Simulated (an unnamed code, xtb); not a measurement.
Isomers of C3H9NSSi2 in order of energy

8 gas-phase structures of C3H9NSSi2, from a drawn sample of its isomers (lower ones may exist). Each was relaxed with GFN2-xTB; where two conformers were screened, the lower at r2SCAN-D4/def2-SVP is listed:

A. `C[SiH2]S[Si@H](C)C#N`, a singlet
B. `N#CCCS[SiH2][SiH3]`, a singlet
C. `CS[SiH2]C#C[SiH2]N`, a singlet
D. `C#C[Si@H](NC)S[SiH3]`, a singlet
E. `CS[Si@](C)([SiH3])C#N`, a singlet
F. `N#CC[C@@H]([SiH3])S[SiH3]`, a singlet
G. `N#C[C@@H]([SiH3])SC[SiH3]`, a singlet
H. `CS[Si@H]([SiH3])CC#N`, a singlet

Problem. Which do you expect lowest at r2SCAN-D4/def2-SVP, and how would the others follow?

Solution. Calculated order at r2SCAN-D4/def2-SVP: A (0.000), E (1.198), H (1.699), D (1.863), C (1.943), B (2.188), F (2.362), G (2.997) eV.

Energies above the lowest of each column, in eV; the last columns are at B3LYP/def2-SVP geometries and were run for some of them only (a dash: not run or not comparable):

```tsv
structure	GFN2-xTB	HF/STO-3G	r2SCAN-D4/def2-SVP	B3LYP/def2-SVP	CCSD(T)/def2-SVP + ΔMP2/def2-TZVPP
A	0.083	0.000	0.000	0.000	0.000
E	1.253	0.743	1.198	1.150	1.232
H	0.749	1.599	1.699	1.618	1.822
D	0.000	2.859	1.863	–	–
C	0.780	2.682	1.943	–	–
B	0.590	2.045	2.188	–	–
F	0.291	2.429	2.362	–	–
G	1.295	2.626	2.997	–	–
```

CCSD(T)/def2-SVP + ΔMP2/def2-TZVPP puts A lowest of those it was run on; GFN2-xTB picks D. Flexible structures stand in one conformer each, not always the lowest. E keeps a small imaginary mode. Frequencies (GFN2-xTB) were run for A, E, H alone. The ΔMP2 step shifts differences by up to 0.155 eV, which makes them less sure. ΔMP2 is the change of the MP2 energy from the smaller to the larger basis.

Over these structures GFN2-xTB departs from r2SCAN-D4/def2-SVP by 0.660 eV on average once a common shift is removed. The r2SCAN-D4/def2-SVP energy: about 2.1 s on a shared host (unnamed code).

Hardware for the timed runs behind this: 4 threads of Arm Neoverse V2. The machines were shared with other jobs. The unnamed code was a development build.
